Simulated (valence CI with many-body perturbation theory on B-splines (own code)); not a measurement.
Forbidden lines of No⁵³⁺

Computed by valence CI with perturbative core correlation (CI+MBPT): three valence electrons over a frozen Dirac-Fock core [Kr] 4d10, a basis of 8 s, 8 p, 9 d, 9 f, 6 g, 3 h, 2 i functions for each j, with the one-electron correlation potential Σ1, the two-electron term Σ2, the three-electron term Σ3, Breit, model QED; selected CI, second order for the rest (own B-spline code, finite nucleus).

No measured spectrum was set against this ion. As an estimate, large intervals hold to a few tenths of a per cent, small ones and those within an open d or f shell to about a per cent. Core correlation moves these levels by up to 8700 cm⁻¹, and in measured spectra 5 to 20 % of such shifts remained as error; rates that hang on mixing are uncertain with them. Only levels of the ground parity were solved; by the run's estimate the other parity begins above the list, which can be wrong where configurations are misplaced.

Lines 1 to 50 of 120 in falling wavelength, among levels below 876490 cm⁻¹, chosen from the decays that carry over 1 % of a level's rate. Wavelengths and rates use the calculated energies. Electric multipoles are in the length gauge, E1 and E2 with the static RPA response of the core. S is in atomic units (e²a₀⁴ for E2 and M2, e²a₀⁶ for E3), for M1 in squared Bohr magnetons. Weak lines are less certain than strong ones. Lines between different terms over intervals too small for the method are left out, as are lines whose strength nearly cancels. The highest levels of a list are the least certain.

Levels are named by their leading jj configuration (3d3/2^4 stands for four electrons in 3d with j = 3/2), which in mixed levels can hold well under half, so a name can repeat and another be missing. Letters in brackets count levels of one name in rising energy.

```tsv
λ vac (nm)	Upper	Lower	Type	A (s⁻¹)	S (a.u.)
391.0	(4f5/2^2 4f7/2) J=9/2 [b]	(4f5/2^2 4f7/2) J=11/2 [b]	M1	1.11e+02	2.46e+00
330.5	(4f5/2^2 4f7/2) J=7/2 [a]	(4f5/2^2 4f7/2) J=9/2 [a]	M1	3.85e+02	4.12e+00
308.4	(4f5/2^2 4f7/2) J=15/2	(4f5/2^2 4f7/2) J=13/2	M1	2.64e+02	4.60e+00
221.1	(4f5/2^3) J=5/2	(4f5/2^3) J=3/2	M1	4.66e+01	1.12e-01
204.8	(4f5/2^2 4f7/2) J=9/2 [b]	(4f5/2^2 4f7/2) J=7/2 [b]	M1	1.36e+03	4.32e+00
188.2	(4f5/2^2 4f7/2) J=1/2	(4f5/2^2 4f7/2) J=3/2 [a]	M1	1.05e+03	5.20e-01
184.6	(4f5/2^2 4f7/2) J=3/2 [b]	(4f5/2^2 4f7/2) J=3/2 [a]	M1	1.26e+03	1.18e+00
165.5	(4f5/2^2 4f7/2) J=11/2 [b]	(4f5/2^2 4f7/2) J=13/2	M1	3.39e+02	6.83e-01
163.8	(4f5/2^2 4f7/2) J=13/2	(4f5/2^2 4f7/2) J=11/2 [a]	M1	3.12e+03	7.12e+00
151.8	(4f5/2 4f7/2^2) J=7/2 [c]	(4f5/2 4f7/2^2) J=5/2 [b]	M1	1.98e+03	2.05e+00
148.5	(4f5/2 4f7/2^2) J=17/2	(4f5/2 4f7/2^2) J=15/2	M1	1.58e+03	3.46e+00
116.9	(4f5/2^2 4f7/2) J=11/2 [b]	(4f5/2^2 4f7/2) J=9/2 [a]	M1	9.38e+02	6.67e-01
110.0	(4f5/2 4f7/2^2) J=9/2 [c]	(4f5/2 4f7/2^2) J=9/2 [b]	M1	1.23e+03	6.08e-01
97.23	(4f5/2^2 4f7/2) J=7/2 [c]	(4f5/2^2 4f7/2) J=9/2 [b]	M1	1.51e+03	4.12e-01
96.08	(4f5/2 4f7/2^2) J=13/2 [b]	(4f5/2 4f7/2^2) J=13/2 [a]	M1	1.42e+03	6.54e-01
89.99	(4f5/2^2 4f7/2) J=9/2 [b]	(4f5/2^2 4f7/2) J=9/2 [a]	M1	1.72e+03	4.66e-01
87.12	(4f5/2^3) J=5/2	(4f5/2^3) J=9/2	E2	2.79e+00	7.51e-03
82.33	(4f5/2^2 4f7/2) J=11/2 [b]	(4f5/2^2 4f7/2) J=11/2 [a]	M1	9.04e+02	2.24e-01
81.28	(4f5/2 4f7/2^2) J=9/2 [c]	(4f5/2 4f7/2^2) J=7/2 [a]	M1	2.11e+03	4.21e-01
78.27	(4f5/2 4f7/2^2) J=7/2 [b]	(4f5/2^2 4f7/2) J=7/2 [c]	M1	2.38e+04	3.38e+00
76.12	(4f5/2^2 4f7/2) J=7/2 [c]	(4f5/2^2 4f7/2) J=5/2 [b]	M1	1.23e+04	1.60e+00
73.14	(4f5/2 4f7/2^2) J=9/2 [c]	(4f5/2 4f7/2^2) J=9/2 [a]	M1	1.85e+03	2.69e-01
70.94	(4f5/2 4f7/2^2) J=5/2 [c]	(4f5/2 4f7/2^2) J=5/2 [b]	M1	9.09e+03	7.22e-01
68.88	(4f5/2^2 4f7/2) J=5/2 [a]	(4f5/2^3) J=5/2	M1	1.01e+04	7.34e-01
68.22	(4f5/2 4f7/2^2) J=7/2 [c]	(4f5/2 4f7/2^2) J=7/2 [a]	M1	8.02e+03	7.55e-01
68.01	(4f5/2^2 4f7/2) J=9/2 [b]	(4f5/2^2 4f7/2) J=11/2 [a]	M1	3.06e+02	3.57e-02
67.67	(4f5/2^2 4f7/2) J=3/2 [a]	(4f5/2^3) J=5/2	M1	6.26e+03	2.88e-01
67.28	(4f5/2^2 4f7/2) J=7/2 [a]	(4f5/2^3) J=5/2	M1	2.61e+03	2.36e-01
67.25	(4f5/2 4f7/2^2) J=9/2 [c]	(4f5/2^2 4f7/2) J=7/2 [c]	M1	7.46e+03	8.41e-01
66.08	(4f5/2 4f7/2^2) J=11/2 [a]	(4f5/2^2 4f7/2) J=11/2 [b]	M1	7.83e+03	1.00e+00
65.09	(4f5/2 4f7/2^2) J=5/2 [c]	(4f5/2 4f7/2^2) J=3/2 [b]	M1	2.50e+04	1.54e+00
63.68	(4f5/2 4f7/2^2) J=7/2 [a]	(4f5/2^2 4f7/2) J=5/2 [b]	M1	3.32e+03	2.54e-01
62.24	(4f5/2 4f7/2^2) J=9/2 [b]	(4f5/2^2 4f7/2) J=9/2 [b]	M1	4.16e+04	3.72e+00
60.71	(4f5/2 4f7/2^2) J=13/2 [a]	(4f5/2^2 4f7/2) J=13/2	M1	3.07e+04	3.56e+00
60.63	(4f5/2 4f7/2^2) J=3/2 [a]	(4f5/2^2 4f7/2) J=3/2 [b]	M1	4.61e+03	1.52e-01
60.27	(4f5/2 4f7/2^2) J=3/2 [a]	(4f5/2^2 4f7/2) J=5/2 [b]	M1	1.52e+04	4.95e-01
58.05	(4f5/2 4f7/2^2) J=7/2 [c]	(4f5/2^2 4f7/2) J=7/2 [c]	M1	2.25e+04	1.30e+00
56.46	(4f5/2 4f7/2^2) J=11/2 [b]	(4f5/2^2 4f7/2) J=9/2 [b]	M1	3.01e+04	2.41e+00
56.40	(4f5/2 4f7/2^2) J=15/2	(4f5/2^2 4f7/2) J=15/2	M1	7.26e+04	7.73e+00
56.39	(4f5/2 4f7/2^2) J=7/2 [a]	(4f5/2^2 4f7/2) J=7/2 [b]	M1	2.10e+04	1.11e+00
55.35	(4f5/2^2 4f7/2) J=7/2 [b]	(4f5/2^3) J=5/2	M1	1.44e+05	7.23e+00
54.43	(4f5/2^2 4f7/2) J=7/2 [c]	(4f5/2^2 4f7/2) J=7/2 [a]	M1	4.61e+03	2.21e-01
53.77	(4f5/2 4f7/2^2) J=5/2 [a]	(4f5/2^2 4f7/2) J=3/2 [b]	M1	1.72e+04	5.93e-01
53.43	(4f5/2^2 4f7/2) J=7/2 [c]	(4f5/2^2 4f7/2) J=5/2 [a]	M1	2.49e+04	1.12e+00
52.52	(4f5/2^2 4f7/2) J=5/2 [a]	(4f5/2^3) J=3/2	M1	1.11e+05	3.59e+00
51.81	(4f5/2^2 4f7/2) J=3/2 [a]	(4f5/2^3) J=3/2	M1	1.07e+05	2.22e+00
51.10	(4f5/2 4f7/2^2) J=9/2 [a]	(4f5/2^2 4f7/2) J=7/2 [a]	M1	6.59e+04	3.26e+00
50.75	(4f7/2^3) J=15/2	(4f5/2 4f7/2^2) J=15/2	M1	9.62e+04	7.46e+00
50.70	(4f5/2^2 4f7/2) J=11/2 [a]	(4f5/2^3) J=9/2	M1	2.23e+05	1.29e+01
49.76	(4f5/2^2 4f7/2) J=5/2 [b]	(4f5/2^3) J=5/2	M1	8.33e+04	2.28e+00
```

Cost: the run behind this needed 94 s of wall time on one thread of Arm Neoverse V1. The host was shared with other jobs, which can slow a run.
